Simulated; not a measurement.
Reactions of `N#C[Si](C#N)(C#N)C#N`.

Computed with an electronic-structure code on PBE0-D4/def2-TZVP structures; ΔE is electronic, products minus reactants. CCSD(T)/CBS is the MP2 limit (def2-TZVPP, def2-QZVPP) plus CCSD(T) − MP2 in def2-TZVPP, frozen cores. This one scheme is used for every species. DFT in def2-TZVPP. For Ga, Ge outer-core shells are correlated without core-valence functions, which leaves a few kJ/mol of doubt a bond. Scalar relativity is left out up to krypton. One conformer a species, not always the lowest.

```
                                                                        reaction  CCSD/CBS(def2) (eV)  PBE0-D4 (eV)  MP2/CBS(def2) (eV)
`N#C[Si](C#N)(C#N)C#N` + `[SiH3][GaH2]` → `N#C[SiH](C#N)C#N` + `N#C[SiH2][GaH2]`                -0.40         -0.39               -0.36
                     `N#C[Si](C#N)(C#N)C#N` + H–F → `N#C[Si](F)(C#N)C#N` + `C#N`                -1.27         -1.18               -1.16
  `N#C[Si](C#N)(C#N)C#N` + `[SH][GeH3]` → `N#[C][GeH2][SH]` + `N#C[SiH](C#N)C#N`                -0.20         -0.18               -0.16
                  `N#C[Si](C#N)(C#N)C#N` + `OCF` → `N#COCF` + `N#C[SiH](C#N)C#N`                 1.09          0.92                1.19
                `N#C[Si](C#N)(C#N)C#N` + ethanol → `N#CCCO` + `N#C[SiH](C#N)C#N`                 0.14          0.07                0.21
                  `N#C[Si](C#N)(C#N)C#N` + `OCO` → `N#COCO` + `N#C[SiH](C#N)C#N`                 1.00          0.79                1.09
```

Problem. Give the CCSD(T)/CBS values in the same order. (An estimate is asked.)

Solution. The calculation gave: -0.38, -1.22, -0.18, 1.11, 0.17, 1.01 eV.

Largest T1 diagnostic: 0.015, for `N#C[Si](C#N)(C#N)C#N`.

Wall-clock times of runs on species here (2 to 10 atoms): PBE0-D4/def2-TZVPP single point (15 runs), 0.15 to 6 s each on 2 to 4 threads, plus one NVIDIA H100 GPU for one of the runs; PBE0-D4/def2-TZVP vibrational analysis (13 runs), 1.2 s to 2.8 min each on 2 to 4 threads, plus one NVIDIA H100 GPU for one of the runs. They ran on various AMD EPYC, Arm Neoverse and Intel Xeon processors (where recorded). Some hosts and some GPUs were shared, and the program was a development build.
